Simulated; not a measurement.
**Strength of the C–H bond: CH2ClI → CHClI + H**

Species: CH2ClI (chloroiodomethane) `ClCI`, singlet; CHClI `Cl[CH]I`, doublet; H atom, doublet. 

Shapes, held fixed at every level: PBE0-D4/def2-TZVP. Programs: an electronic-structure code. The zero-point and thermal change to 298 K, harmonic and unscaled (PBE0-D4/def2-TZVP), is -29.3 kJ/mol.

| level | kind | ΔH(298 K) (kJ/mol) | less CCSD(T)/def2-TZVPP | core time (sum over the molecules) |
| --- | --- | --- | --- | --- |
| HF/def2-SVP | Hartree–Fock | +308.6 | -90.0 | – |
| SPW92/def2-TZVPP | LDA | +419.5 | +20.9 | 4.3 s |
| r2SCAN-D4/def2-TZVPP | meta-GGA | +378.2 | -20.4 | 18 s |
| PBE0-D4/def2-TZVPP | global hybrid | +384.0 | -14.6 | 10 s |
| wB97M-V/def2-TZVPP | range-separated hybrid | +401.7 | +3.1 | 38 s |
| B2PLYP/def2-TZVPP | double hybrid | +393.4 | -5.2 | 17 s |
| CCSD(T)/def2-TZVPP | coupled cluster or CI | +398.6 | 0.0 | 2.5 min |

The highest level, CCSD(T)/def2-TZVPP, gives ΔH(298 K) = +398.6 kJ/mol; the levels span +308.6 to +419.5. The column of differences is taken from that level and isn't an error. Hartree–Fock misses the correlation of the pair that is broken and comes out low. No measured value is set beside it here. Open shells run unrestricted unless RO is named. For atoms past krypton def2 sets carry core potentials with scalar relativity. Correlated rows may include outer-core shells of I, which these sets cover unevenly. Core time is wall time times threads, on shared x86 and Arm servers, and rough.

Timing: 23 timed runs behind this (inputs of 4 to 11 atoms) took 0.55 s to 7 min of wall time each (median 4 s), on 2 to 4 threads of Arm Neoverse V1 or Intel Xeon Platinum 8488C (where recorded). For example: PBE0-D4/def2-TZVPP single point (3 runs), 1.2 to 2.6 s each; CCSD(T)/def2-TZVPP single point (3 runs), 8 s to 7 min each. Each time covers all that its run computed. Some hosts were shared with other jobs. The program was a development build.
